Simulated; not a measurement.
The numbers below are computed, except where a source is named.
Si I, configuration [Ne] 3s1.75 3p2 4s0.25 (fractional occupations, a model configuration).

Level of theory: Dirac Kohn-Sham, LDA (Slater exchange, Perdew-Wang correlation), spin-unpolarised, spherical densities, finite nucleus; open shells fill j = l - 1/2 first; Fermi nuclear charge, rms radius 3.1224 fm (a radial shooting solver on a logarithmic mesh with Libxc functionals).

Energy parts (hartree):
total: -288.72484
kinetic: 289.28578
electron-nucleus: -689.72938
Hartree: 131.26564
exchange-correlation: -19.54688

Orbitals (lengths in bohr, moments of r in powers of bohr):
\begin{tabular}{lrrrrr}
orbital & occ. & eigenvalue (hartree) & <r^2> & <1/r> & small-component weight \\ \hline
1s1/2 & 2 & -65.41281 & 0.01678 & 13.59 & 2.44e-03 \\
2s1/2 & 2 & -5.15751 & 0.3893 & 2.573 & 3.46e-04 \\
2p1/2 & 2 & -3.58815 & 0.3646 & 2.468 & 3.27e-04 \\
2p3/2 & 4 & -3.56438 & 0.3675 & 2.455 & 3.25e-04 \\
3s1/2 & 1.75 & -0.44300 & 5.277 & 0.6427 & 4.46e-05 \\
3p1/2 & 2 & -0.19067 & 8.719 & 0.5038 & 2.94e-05 \\
3p3/2 & 0 & -0.18937 & 8.778 & 0.5019 & 2.93e-05 \\
4s1/2 & 0.25 & -0.03612 & 73.32 & 0.1630 & 4.14e-06 \\
4p1/2 & 0 & -0.01171 & 161.0 & 0.1077 & 1.96e-06 \\
4p3/2 & 0 & -0.01165 & 161.7 & 0.1075 & 1.96e-06 \\
5s1/2 & 0 & -0.00140 & 741.9 & 0.05562 & 7.67e-07 \\
\end{tabular}

The highest occupied level is 4s1/2 at -0.983 eV. The configuration is held as typed, so some empty levels lie below it. Summed over all electrons, <r^2> = 48.01 bohr^2, which gives a Langevin (diamagnetic) susceptibility term of -38 x 10^-6 cm^3/mol. The electron density at the nucleus is 1891 e/bohr^3.

Time and hardware: the calculation behind this took 0.13 s on one thread (processor not recorded).
